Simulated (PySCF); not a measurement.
Compound: C5H8F3N.
Cartesian coordinates in Å at the GFN2-xTB level; atoms count from 1:
```
atom  x, y, z in Å
C1    -1.921    1.300   -0.503
C2    -0.958    0.217   -0.149
C3    -1.527   -1.148    0.116
N4     0.267    0.516   -0.095
C5     1.266   -0.454    0.237
C6     2.627    0.229    0.211
F7     2.723    1.228    1.093
F8     3.607   -0.644    0.519
F9     2.934    0.731   -0.989
H10   -2.642    1.432    0.302
H11   -2.467    1.028   -1.404
H12   -1.385    2.229   -0.669
H13   -1.269   -1.468    1.126
H14   -2.607   -1.156    0.006
H15   -1.093   -1.871   -0.575
H16    1.305   -1.285   -0.481
H17    1.132   -0.874    1.243
```

The closed-shell SCF was solved with PySCF and density fitting under several settings on one GFN2-xTB geometry (grid level 2 and gas phase unless stated).

```tsv
settings	basis functions	SCF cycles	E (Eh)	HOMO (eV)	LUMO (eV)	dipole (D)
PBE0/pcSseg-1	193	14	-549.0013	-7.43	-0.21	4.51
PBE0/def2-SVPD	253	14	-548.6779	-7.47	-0.33	4.62
wB97X-D/pcSseg-0, IEF-PCM cyclohexane, grid level 3, fitting basis def2-universal-jkfit	97	10	-548.2230	-9.04	1.80	5.28
PBE0/6-311G**	210	14	-549.1971	-7.35	-0.14	4.38
PBE0/pcseg-1, IEF-PCM chloroform	166	14	-548.9458	-7.39	-0.02	5.37
LDA/STO-3G, grid level 3	53	13	-537.9530	-2.38	1.80	2.66
PBE0/def2-SVPD, level shift 0.3 Eh	253	13	-548.6779	-7.47	-0.33	4.62
```

Task: Estimate the row for these settings: PBE0/pcSseg-0, start guess vsap.

Result: 
```tsv
settings	basis functions	SCF cycles	E (Eh)	HOMO (eV)	LUMO (eV)	dipole (D)
PBE0/pcSseg-0, start guess vsap	97	12	-547.7753	-7.22	-0.23	4.79
```

Task: Over all rows, what range does the HOMO–LUMO gap span?

Result: From 4.18 eV (LDA/STO-3G, grid level 3) to 10.84 eV (wB97X-D/pcSseg-0, IEF-PCM cyclohexane, grid level 3, fitting basis def2-universal-jkfit). The functional of the narrowest has no exact exchange, that of the widest range-separated exact exchange.

Task: And the dipole moment?

Result: From 2.66 D (LDA/STO-3G, grid level 3) to 5.37 D (PBE0/pcseg-1, IEF-PCM chloroform); the largest is 2.02 times the smallest, and the median is 4.62 D.

Task: Compare two rows with the functional PBE0: PBE0/def2-SVPD, level shift 0.3 Eh and PBE0/pcSseg-0, start guess vsap. Which energy is lower, and by how much?

Result: PBE0/def2-SVPD, level shift 0.3 Eh (253 functions) lies 0.9026 Eh or 566 kcal/mol below PBE0/pcSseg-0, start guess vsap (97 functions).

wB97X-D ran without the empirical dispersion term, which would shift the total energy alone. Cycle counts include a coarse-grid stage where the run had one. All basis functions are spherical, in the Pople sets too. The structure is a single GFN2-xTB conformer; no vibrational corrections.

Run times: 8 timed runs behind this (inputs of 17 atoms) needed 6.5 to 51 s of wall time each (median 25 s), on one thread of Arm Neoverse V2. For example: LDA/STO-3G indirect spin-spin coupling, 6.5 s; TDDFT PBE0/pcSseg-0, 12 s; PBE0/pcseg-1 NMR shielding, 21 s; PBE0/pcSseg-1 NMR shielding, 26 s; PBE0/6-311G** NMR shielding, 30 s; TDDFT PBE0/def2-SVPD, 51 s. This isn't a like-for-like benchmark. The hosts were shared, so the times are rough.
